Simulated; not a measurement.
One group Y is varied and pulled off as a radical: football cage [(HSn)11(YSn)O14(OH)6]2+, six-coordinate site. All species are isolated molecules in the gas phase. Each species was relaxed from one start; no search for lower structures was made at this level. In the def2 sets, heavy atoms carry core potentials. Strings in code marks are SMILES.

The HOMO from two functionals at the same geometries (PBE-D3(BJ)/def2-SVP), both: PBE-D3(BJ)/def2-SVP and CAM-B3LYP-D3(BJ)/def2-SVP.

| species | CAM-B3LYP-D3(BJ)/def2-SVP (eV) |
|---|---|
| Y = methyl (football cage [(HSn)11(methylSn)O14(OH)6]2+, six-coordinate site) | -14.45 |
| Y = isopropyl | -13.64 |
| Y = n-butyl (football cage [(HSn)11(n-butylSn)O14(OH)6]2+, six-coordinate site) | -13.80 |
| Y = tert-butyl (football cage [(HSn)11(tert-butylSn)O14(OH)6]2+, six-coordinate site) | -13.40 |
| Y = vinyl (football cage [(HSn)11(vinylSn)O14(OH)6]2+, six-coordinate site) | -14.15 |
| Y = allyl | -12.90 |
| Y = benzyl | -12.36 |
| Y = trifluoromethyl (football cage [(HSn)11(trifluoromethylSn)O14(OH)6]2+, six-coordinate site) | -14.60 |

**Question.** What does PBE-D3(BJ)/def2-SVP give for each?

**Answer.** 
- Y = methyl (football cage [(HSn)11(methylSn)O14(OH)6]2+, six-coordinate site): -11.92
- Y = isopropyl: -11.29
- Y = n-butyl (football cage [(HSn)11(n-butylSn)O14(OH)6]2+, six-coordinate site): -11.36
- Y = tert-butyl (football cage [(HSn)11(tert-butylSn)O14(OH)6]2+, six-coordinate site): -11.12
- Y = vinyl (football cage [(HSn)11(vinylSn)O14(OH)6]2+, six-coordinate site): -11.72
- Y = allyl: -10.71
- Y = benzyl: -10.36
- Y = trifluoromethyl (football cage [(HSn)11(trifluoromethylSn)O14(OH)6]2+, six-coordinate site): -11.88
Over these rows, drawn at random from the members with no instability flagged (it was tested for open shells, ions and some series alone), PBE minus CAM-B3LYP-D3(BJ): mean +2.37 eV, from +2.00 eV to +2.72 eV.
